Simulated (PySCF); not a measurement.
## A small calculation by hand: chemical shift, span and skew from a shielding tensor

Al(H)(Me)2(NH3) (C2H10AlN), SMILES N.[CH3][AlH][CH3] (of its parts, which are bonded in the computed structure), neutral, multiplicity 1. Atoms are numbered in the order given.

```xyz
14

Al     0.5015     0.1988     0.0000
H      2.0756    -0.1327     0.0000
C     -0.2880     0.8553     1.6989
H      0.0428     0.2826     2.5848
H      0.0017     1.9047     1.8890
H     -1.3939     0.8396     1.6914
C     -0.2880     0.8553    -1.6989
H      0.0017     1.9047    -1.8890
H      0.0428     0.2826    -2.5848
H     -1.3939     0.8396    -1.6914
N     -0.2067    -1.7708     0.0000
H      0.1181    -2.2827    -0.8239
H      0.1181    -2.2827     0.8239
H     -1.2292    -1.8081     0.0000
```

Geometry: B3LYP-D3(BJ)/def2-SVP. The structure was generated by enumeration; whether it is a known compound was not checked.

GIAO shieldings from PySCF with B3LYP/pcSseg-1, non-relativistic, no solvent. The symmetric part of the tensor of C3 has the principal values 187.6, 190.1, 194.0 ppm. The same nucleus in TMS has σ = 181.3 ppm at this level (PySCF, at its B3LYP-D3(BJ)/def2-TZVP geometry).

Work out the isotropic shielding, the ¹³C shift against TMS, the span and the skew.


σ(iso) = (σ11 + σ22 + σ33)/3 = 190.6 ppm. δ = σ(ref) − σ(iso) = 181.3 − (190.6) = -9.3 ppm.
Span Ω = σ33 − σ11 = 6.4 ppm. Skew κ = 3(σ(iso) − σ22)/Ω = 0.22. Tumbling in solution averages the tensor to δ; in a static solid the shielding alone would spread this spin-1/2 line over Ω.
